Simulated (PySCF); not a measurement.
The numbers are results of B3LYP-D3(BJ)/def2-TZVP // PBE0-D4/def2-SVP (PySCF), not measurements. Isolated molecules, 0 K electronic values unless said otherwise. One relaxed conformer stands for a flexible species; it need not be the lowest. B3LYP has the VWN-RPA correlation part, as in Gaussian. Delta-SCF ions had no search for a lower state. Excitations are Tamm–Dancoff values on a coarser integration grid. The basis has no diffuse functions, so Rydberg states are missing or too high.

Reference species (SMILES): `C[CH2][Sn]([O]C)([O]C)[O]C` (neutral, multiplicity 1).

```yaml
LUMO: -1.08 eV
vertical ionisation energy (Delta-SCF): 9.00 eV
brightest of the four lowest singlets (TDA): 5.83 eV
```

Changed species: `[CH2](C)[Sn]([O]C)([CH2]C)[O]C` (2 of 4 OCH3 replaced by C2H5; the reference has 1 of 4 OCH3 replaced by C2H5).

**Question.** Give the shifts of the LUMO, vertical ionisation energy (Delta-SCF) and brightest of the four lowest singlets (TDA).

**Answer.** the LUMO goes up by 0.70 eV, to -0.38 eV; the vertical ionisation energy (Delta-SCF) falls by 0.33 eV, to 8.67 eV; the brightest of the four lowest singlets (TDA) rises by 0.28 eV, to 6.11 eV.
